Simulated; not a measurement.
C2H3S, SMILES `C=C[S+]` (charge 1, multiplicity 3).

Z-matrix (Å, degrees):
```
C
C 1 1.3779
H 2 1.0830 1 122.16
H 2 1.0831 3 118.32 1 -180.00
H 1 1.0920 2 120.73 3 -180.00
S 1 1.6626 5 115.21 2 -180.00
```
Charge +1, spin multiplicity 3.

Task: Give the natural occupations of the active orbitals, the CASSCF energy and the corrected energy for the program with frozen-core SC-NEVPT2@CASSCF(6e,6o)/cc-pVTZ // B3LYP-D3(BJ)/def2-TZVP.

Result: 
```json
{
  "natural_occupations": "1.97, 1.93, 1.00, 1.00, 0.07, 0.03",
  "CASSCF energy": "-474.7648 Ha",
  "corrected_energy": "-475.1544 Ha"
}
```
